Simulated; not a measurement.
Calculated with an electronic-structure code (gas phase, PBE0-D4/def2-TZVP geometries, no zero-point term in ΔE). CCSD(T)/CBS adds triple-zeta CCSD(T) − MP2 to the extrapolated MP2 energy (def2 sets, frozen cores). Functionals use def2-TZVPP. Each species was taken in one conformer, which may not be the lowest.

`CN([SiH2]F)[SiH2]Cl` + `CCN` → `CCN[SiH2]Cl` + `CN[SiH2]F`  (ligand exchange at the Si–N bond)

**Question.** Is it downhill or uphill in electronic energy at CCSD(T)/CBS, and by how much? (An estimate is asked.)

**Answer.** Computed: Nearly level: ΔE = -2.0 kJ/mol.

**Question.** What do these levels give: r2SCAN-D4, ωB97X-V, ωB97M-V, B2PLYP, PBE0, HF/def2-TZVPP, SCS-MP2/def2-TZVPP, CCSD/def2-TZVPP, CCSD(T)/def2-TZVPP, MP2/def2-QZVPP, SCS-MP2/def2-QZVPP, CCSD/CBS(def2)? (Best estimate.)

**Answer.** The program gave: r2SCAN-D4 -4.3, ωB97X-V -4.7, ωB97M-V -4.0, B2PLYP -6.2, PBE0 -7.0, HF/def2-TZVPP -8.7, SCS-MP2/def2-TZVPP -1.9, CCSD/def2-TZVPP -2.2, CCSD(T)/def2-TZVPP -0.7, MP2/def2-QZVPP -1.5, SCS-MP2/def2-QZVPP -2.6, CCSD/CBS(def2) -3.4 kJ/mol.

Largest T1 diagnostic among the species: 0.011.

The D4 term adds +4.3 kJ/mol with B3LYP and +2.2 kJ/mol with PBE0; it sums over pairs of atoms, weighted by their polarisabilities, and B3LYP, whose exchange is more repulsive, gets the larger term. In def2-TZVPP, CCSD(T) changes the Hartree–Fock value by +7.9 kJ/mol (the triples alone add +1.4 kJ/mol) and MP2 changes it by +7.8 kJ/mol.

B3LYP here is the variant with VWN-RPA as its local correlation; programs differ in this.

Wall times of runs on species here (10 to 13 atoms): PBE0-D4/def2-TZVPP single point (4 runs), 1.2 to 7 s each on 2 to 4 threads, plus one NVIDIA H100 GPU for one of the runs; PBE0-D4/def2-TZVP vibrational analysis (3 runs), 47 s to 3.2 min each on 2 to 4 threads. They ran on AMD EPYC 7R13 or Intel Xeon at 2.8 GHz (where recorded). Some hosts and some GPUs were shared with other jobs. The program was a development build.
